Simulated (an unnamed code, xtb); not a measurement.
Isomers of C5H11PSi in order of energy

4 gas-phase structures of C5H11PSi, from a drawn sample of its isomers (lower ones may exist). Each was relaxed with GFN2-xTB; where two conformers were screened, the lower at r2SCAN-D4/def2-SVP//GFN2-xTB is listed:

A. `CC1=CCP([SiH3])C1`, a singlet
B. `C[SiH2]P1CC=CC1`, a singlet
C. `P[Si@@H]1CC=CCC1`, a singlet
D. `CP1CC=C([SiH3])C1`, a singlet

**Question.** Which do you expect lowest at r2SCAN-D4/def2-SVP//GFN2-xTB, and how would the others follow?

**Answer.** Calculated order at r2SCAN-D4/def2-SVP//GFN2-xTB: C (0.0), B (1.7), A (6.4), D (9.1) kcal/mol.

Energies above the lowest of each column, in kcal/mol; the last columns are at r2SCAN-D4/def2-SVP geometries:

| structure | GFN2-xTB | HF/STO-3G | r2SCAN-D4/def2-SVP//GFN2-xTB | r2SCAN-D4/def2-SVP | CCSD(T)/def2-SVP + ΔMP2/def2-TZVPP |
| --- | --- | --- | --- | --- | --- |
| C | 16.2 | 2.9 | 0.0 | 0.0 | 0.0 |
| B | 11.2 | 0.0 | 1.7 | 2.7 | 0.7 |
| A | 0.0 | 4.5 | 6.4 | 7.5 | 6.5 |
| D | 6.8 | 1.4 | 9.1 | 10.6 | 6.9 |

CCSD(T)/def2-SVP + ΔMP2/def2-TZVPP puts C lowest, with B within 1 kcal/mol; GFN2-xTB picks A. Flexible structures stand in one conformer each, not always the lowest. ΔMP2 is the change of the MP2 energy from the smaller to the larger basis.

Over these structures GFN2-xTB departs from r2SCAN-D4/def2-SVP//GFN2-xTB by 8.6 kcal/mol on average once a common shift is removed. The r2SCAN-D4/def2-SVP//GFN2-xTB energy: about 2.9 s on a shared host (unnamed code, xtb 6.7.1).

Hardware for the timed run behind this: 4 threads of Arm Neoverse V1. The machine was shared with other jobs.
